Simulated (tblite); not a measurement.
C6H11N.
Numbering: `[CH3:1][CH2:2][N:3]1[CH2:4][CH:5]=[CH:6][CH2:7]1` (hydrogens: H8, H9, H10 on C1; H11, H12 on C2; H13, H14 on C4; H15 on C5; H16 on C6; H17, H18 on C7)

Computed with GFN2-xTB (tblite), gas phase: Langevin dynamics at 200 K from the optimised GFN2-xTB geometry, time step 0.5 fs, friction 0.01 fs⁻¹, 2000 steps.

Start geometry:
```
atom  x, y, z in Å
C1      2.386    0.355   -0.126
C2      1.220   -0.594   -0.374
N3      0.042   -0.176    0.348
C4     -0.545    1.086   -0.089
C5     -2.012    0.898    0.145
C6     -2.276   -0.364    0.430
C7     -1.018   -1.175    0.417
H8      3.293   -0.041   -0.578
H9      2.545    0.468    0.943
H10     2.188    1.335   -0.552
H11     1.030   -0.671   -1.463
H12     1.488   -1.590   -0.010
H13    -0.135    1.916    0.496
H14    -0.352    1.297   -1.157
H15    -2.711    1.711    0.061
H16    -3.236   -0.806    0.628
H17    -0.897   -1.783    1.321
H18    -1.017   -1.861   -0.451
```

The statistics below take the 31 frames saved every 25 fs from 250 to 1000 fs; their kinetic temperature (all 3N coordinates) averages 182 K.

Task: Give the mean, spread and extremes of the bond lengths.

Result: 
| bond | start (Å) | mean (Å) | standard deviation (Å) | shortest (Å) | longest (Å) |
| --- | --- | --- | --- | --- | --- |
| C1–C2 | 1.524 | 1.528 | 0.021 | 1.489 | 1.562 |
| C2–N3 | 1.444 | 1.444 | 0.020 | 1.402 | 1.482 |
| N3–C4 | 1.459 | 1.471 | 0.023 | 1.415 | 1.512 |
| C4–C5 | 1.497 | 1.486 | 0.021 | 1.448 | 1.534 |
| C5=C6 | 1.321 | 1.323 | 0.015 | 1.288 | 1.350 |
| C6–C7 | 1.497 | 1.499 | 0.022 | 1.447 | 1.538 |
| N3–C7 | 1.459 | 1.464 | 0.026 | 1.402 | 1.515 |
| C1–H8 | 1.087 | 1.093 | 0.026 | 1.023 | 1.139 |
| C1–H9 | 1.086 | 1.090 | 0.018 | 1.058 | 1.127 |
| C1–H10 | 1.087 | 1.088 | 0.026 | 1.041 | 1.136 |
| C2–H11 | 1.109 | 1.112 | 0.033 | 1.072 | 1.174 |
| C2–H12 | 1.094 | 1.097 | 0.024 | 1.060 | 1.164 |
| C4–H13 | 1.096 | 1.102 | 0.024 | 1.049 | 1.144 |
| C4–H14 | 1.106 | 1.098 | 0.022 | 1.047 | 1.137 |
| C5–H15 | 1.075 | 1.078 | 0.019 | 1.040 | 1.123 |
| C6–H16 | 1.075 | 1.077 | 0.022 | 1.042 | 1.114 |
| C7–H17 | 1.096 | 1.101 | 0.020 | 1.064 | 1.146 |
| C7–H18 | 1.105 | 1.111 | 0.026 | 1.057 | 1.158 |

Task: Give the same statistics for bond angles, one of each kind among heavy atoms.

Result: 
| angle | start (°) | mean (°) | standard deviation (°) | smallest (°) | largest (°) |
| --- | --- | --- | --- | --- | --- |
| C1–C2–N3 | 111.3 | 111.1 | 2.9 | 106.3 | 116.5 |
| C2–N3–C4 | 115.4 | 116.2 | 2.2 | 110.3 | 120.0 |
| C4–N3–C7 | 108.3 | 107.5 | 2.3 | 102.9 | 113.4 |
| N3–C4–C5 | 103.8 | 104.0 | 2.0 | 100.1 | 107.8 |
| C4–C5–C6 | 110.5 | 110.7 | 1.7 | 107.0 | 114.7 |

The run is classical and short, so these are rough statistics of one trajectory.

The cost below is that of the whole dynamics run. On one thread, Arm Neoverse N1 (aarch64), no GPU (shared host), this took 16 s wall and 0.18 GiB of memory at its peak.
